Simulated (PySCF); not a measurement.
**Ionisation energy of Pu⁸³⁺ by level of theory**

Pu⁸³⁺ [Ne] 3s1 [3s1/2^1, M_J = 1/2] → Pu⁸⁴⁺ [Ne], as a difference of total energies. Calculation: PySCF 2.14, in an even-tempered Gaussian basis (17 s from 36 bohr⁻², ratio 2.4; 15 p from 46 bohr⁻², ratio 2.4; 4 d from 150 bohr⁻², ratio 2.6; 4 f from 220 bohr⁻², ratio 2.6); the two-component X2C-1e Hamiltonian. Correlated levels: 1s2 frozen; the 50 highest virtual spinors dropped. "Screened" scales the spin-orbit matrix elements by Boettger's factors to mimic the two-electron term; Breit and QED terms are absent.

```
                    method  ionisation energy (eV)
           GHF (spin-free)                 12861.2
          GMP2 (spin-free)                 12862.1
 GHF (screened spin-orbit)                 12858.1
GMP2 (screened spin-orbit)                 12859.0
```

Breit and QED terms and the two-electron picture change are absent.

For comparison: 12840 ± 190 eV (theoretical estimate listed by NIST; NIST Atomic Spectra Database, ionization energies).
